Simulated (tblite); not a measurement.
Computed values, GFN2-xTB/tblite, gas phase, harmonic and unscaled. This tight-binding method is rough: wavenumbers can miss measured ones by several per cent, in bad cases by 10 to 20. Modes of hydrogen on silicon can be 10 to 20 % off. One conformer each. Open shells enter through the occupations alone, without spin polarisation, and single modes of such species can be off by tens of per cent. Thermal functions are those of the rigid rotor and harmonic oscillator, without mixing of conformers.

**Question.** Order these by their ideal-gas entropy at 500 K and 1 bar, highest first (J/(mol K)).
A. `FCc1ccnnc1`
B. `CO[SiH]1O[C@@H](C)[C@H](C)O1`
C. `C=CC[C@H](C#N)CO[SiH3]`
D. `C=C[C@H](F)/[C]=C\CC` [radical]
E. `COC[SiH2]N1C=CC=C1`

**Answer.** C (571.6), B (553.7), E (542.9), D (518.8), A (419.4).

```json
{"SMILES": "C=CC[C@H](C#N)CO[SiH3]", "atoms": "20", "mass (u)": "141.06", "symmetry number": "1", "modes under 300 cm⁻¹": "9", "ZPE (kJ/mol)": "398.7", "S translation (J/(mol K))": "181.3", "S rotation": "132.4", "S vibration": "257.8", "S spin": "0.0", "S": "571.6", "Cp": "259.9"}
{"SMILES": "CO[SiH]1O[C@@H](C)[C@H](C)O1", "atoms": "21", "mass (u)": "148.06", "symmetry number": "1", "modes under 300 cm⁻¹": "10", "ZPE (kJ/mol)": "445.2", "S translation (J/(mol K))": "181.9", "S rotation": "129.6", "S vibration": "242.2", "S spin": "0.0", "S": "553.7", "Cp": "259.1"}
{"SMILES": "COC[SiH2]n1cccc1", "atoms": "20", "mass (u)": "141.06", "symmetry number": "1", "modes under 300 cm⁻¹": "8", "ZPE (kJ/mol)": "408.0", "S translation (J/(mol K))": "181.3", "S rotation": "130.4", "S vibration": "231.2", "S spin": "0.0", "S": "542.9", "Cp": "254.7"}
{"SMILES": "C=C[C@H](F)/[C]=C\\CC", "atoms": "18", "mass (u)": "113.08", "symmetry number": "1", "modes under 300 cm⁻¹": "7", "ZPE (kJ/mol)": "381.8", "S translation (J/(mol K))": "178.6", "S rotation": "126.3", "S vibration": "208.1", "S spin": "5.8", "S": "518.8", "Cp": "221.7"}
{"SMILES": "FCc1ccnnc1", "atoms": "13", "mass (u)": "112.04", "symmetry number": "1", "modes under 300 cm⁻¹": "3", "ZPE (kJ/mol)": "243.8", "S translation (J/(mol K))": "178.5", "S rotation": "123.3", "S vibration": "117.6", "S spin": "0.0", "S": "419.4", "Cp": "167.8"}
```

Entropies and Cp are for 500 K and 1 bar.

Time and hardware: 4 of the runs behind this (GFN2-xTB harmonic vibrations; inputs of 13 to 21 atoms) took 0.46 to 1.5 s of wall time each, on one thread of Arm Neoverse N1 or Arm Neoverse V1. The hosts were shared with other jobs.
